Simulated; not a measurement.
C2H6ClOY, SMILES `C[O][Y]([CH3])[Cl]`, 11 atoms. The species carries charge 0 and has multiplicity 1. Correlated methods include outer-core shells of Y, which these sets cover unevenly. Y takes the def2 core potential. All runs use 4 threads of an AMD EPYC 9R45 on a shared host. Correlated methods freeze the cores.

(1) How many basis functions does each run have, and how long does it take? RKS PBE0-D4/def2-TZVP relaxation (30 steps); RKS LC-ωPBE/def2-TZVPP energy; RKS PBE-QIDH (frozen core)/def2-TZVPP energy; RKS PBE0-D4/def2-QZVPP energy; RKS ωB97M-V/def2-SVP energy; RKS ωB97M-V/def2-QZVPP energy; RHF-CCSD(T)/def2-TZVPP energy; RKS PBE0-D4/def2-SVP energy; RHF-CCSD(T)/def2-SVP energy; RHF-MP2/def2-QZVPP energy; direct RPA on PBE orbitals/def2-TZVPP energy; RKS PBE0-D4/def2-TZVP frequencies. (An estimate is asked.)

Answers

(1) The program gave: Other jobs shared the machine, so times are rough.

```
                                level                    job  functions  wall time  peak host memory (GiB)
                 RKS PBE0-D4/def2-SVP                 energy        121     0.65 s                    0.48
               RKS LC-ωPBE/def2-TZVPP                 energy        275      1.4 s                    0.56
                 RKS ωB97M-V/def2-SVP                 energy        121      2.4 s                    0.48
RKS PBE-QIDH (frozen core)/def2-TZVPP                 energy        275      2.6 s                    0.76
direct RPA on PBE orbitals/def2-TZVPP                 energy        275      3.2 s                    0.75
               RKS PBE0-D4/def2-QZVPP                 energy        502      3.6 s                     1.8
                 RHF-CCSD(T)/def2-SVP                 energy        121      4.2 s                     0.8
                   RHF-MP2/def2-QZVPP                 energy        502      8.5 s                       3
               RKS ωB97M-V/def2-QZVPP                 energy        502        9 s                     2.2
                RKS PBE0-D4/def2-TZVP  relaxation (30 steps)        206       43 s                     0.6
                RKS PBE0-D4/def2-TZVP            frequencies        206       73 s                    0.58
               RHF-CCSD(T)/def2-TZVPP                 energy        275      110 s                     8.2
```

LC-ωPBE has ω = 0.4 bohr⁻¹.
